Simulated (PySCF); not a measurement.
Isomers of C6H13OP, from PBE0-D3(BJ)/def2-SVP geometry optimisation, gas phase in PySCF. One conformer each, no zero-point energy, no frequencies.

Question: Which is lower in electronic energy at this level?
A. `[CH2:1]=[CH:2][P@@:3]([CH3:4])(=[O:5])[CH:6]([CH3:7])[CH3:8]` with C1–C2–P3–C4 -124°, C2–P3–C6–C7 -66°: A = 2240, B = 1426, C = 1142 MHz, dipole 3.70 D
B. `[CH3:1][C:2]([CH3:3])=[P:4][CH2:5][CH2:6][CH2:7][OH:8]` with C2–P4–C5–C6 82°, P4–C5–C6–C7 70°, C5–C6–C7–O8 -55°, C6–C7–O8–H -53°: A = 2819, B = 964.1, C = 860.4 MHz, dipole 3.05 D

Answer: A. That is `CC(C)[P@@](=O)(C)C=C`, 25.1 kcal/mol below the other.

```csv
SMILES,mapped SMILES,E (Eh),relative (kcal/mol),relative (kJ/mol),dipole (D)
C=C[P@@](C)(=O)C(C)C,[CH2:1]=[CH:2][P@@:3]([CH3:4])(=[O:5])[CH:6]([CH3:7])[CH3:8],-652.23432,0.0,0.0,3.70
CC(C)=PCCCO,[CH3:1][C:2]([CH3:3])=[P:4][CH2:5][CH2:6][CH2:7][OH:8],-652.19424,25.1,105.2,3.05
```

As drawn, the lower has a P=O bond and a C=C bond outside aromatic rings, which the higher lacks; the higher has an O–H bond, which the lower lacks.

Time and hardware: of two timed runs behind this (PBE0-D3(BJ)/def2-SVP geometry optimisation; inputs of 21 atoms), the shorter took 1.7 min of wall time and the longer 2.2 min, on one thread of Arm Neoverse V2 or Intel Xeon Platinum 8375C. The hosts were shared, so the times are rough.
